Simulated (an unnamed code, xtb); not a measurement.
## Two isomers of C4H9NOSe

Structure I is `C[Se]CCC(N)=O`, a singlet and structure II is `CC[Se]CC(N)=O`, a singlet. Both are isolated molecules in the gas phase, relaxed with B3LYP/def2-SVP, each in the lowest conformer that the search found.

Question: Estimate E(II) − E(I) at the level CCSD(T)/def2-SVP + ΔMP2/def2-TZVPP.

Answer: Calculated at CCSD(T)/def2-SVP + ΔMP2/def2-TZVPP: E(II) − E(I) = −7.41 kJ/mol, so structure II lies lower.

Level by level:

```csv
level,geometry,E(II) − E(I) (kJ/mol),departure from the last row (kJ/mol),"job, with rough time for the two"
B3LYP/def2-SVP,B3LYP/def2-SVP,−5.38,+2.03,"optimisation, 4.7 min"
HF/def2-SVP,B3LYP/def2-SVP,−7.70,−0.29,part of the CCSD(T) run
MP2/def2-SVP,B3LYP/def2-SVP,−10.22,−2.82,part of the CCSD(T) run
CCSD(T)/def2-SVP,B3LYP/def2-SVP,−9.49,−2.08,single point
CCSD(T)/def2-SVP + ΔMP2/def2-TZVPP,B3LYP/def2-SVP,−7.41,,"single point, 3 min"
```

As drawn, both hold the same kinds of bond in the same numbers.

The levels shown agree on the order. The largest departure from CCSD(T)/def2-SVP + ΔMP2/def2-TZVPP is that of MP2/def2-SVP, 2.82 kJ/mol. Levels run at GFN2-xTB geometries aren't shown. The last row adds to CCSD(T) the change of the MP2 difference between the two basis sets, here +2.08 kJ/mol.

With thermal terms from frequencies at re-optimised GFN2-xTB minima (ideal gas, soft modes damped towards free rotors, one conformer each, 298.15 K, 1 atm): on the last row, ΔE + ΔZPE = −5.94, ΔH = −5.94, ΔG = −5.88 kJ/mol.

The correlated steps freeze 15 core orbitals; the filled d shell of Se is correlated, in a basis made for valence electrons. Programs: unnamed code, xtb 6.7.1; the last row on 4 threads of Arm Neoverse V1 on a shared host.
